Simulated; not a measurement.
Question: Coulomb parameter of the 5f shell of the einsteinium ion Es+ in the model configuration [Rn] 5f10 6d1 7s1, as a second difference U = [E(n + 1) + E(n - 1) - 2 E(n)] / (1)^2 with all orbitals relaxed. "Bare": the charge of the atom changes with n. "Screened": the 6d shell takes up the change at fixed total charge, which measures U(5f,5f) + U(6d,6d) - 2 U(5f,6d). All-electron calculation, scalar-relativistic Kohn-Sham, LDA (Slater exchange, Perdew-Wang correlation), spin-unpolarised, spherical densities, finite nucleus; Fermi nuclear charge, rms radius 5.85 fm (estimated from 0.836 A^(1/3) + 0.57 fm). Program: a radial shooting solver on a logarithmic mesh with Libxc functionals. Estimate both.

Answer: U(bare) = 12.845 eV, U(screened by 6d) = 3.174 eV, against the Slater integral F0(5f,5f) = 22.473 eV with frozen orbitals.

Run times: 5 timed runs behind this needed 0.14 to 0.15 s of wall time each (median 0.14 s), on one thread (processor not recorded).
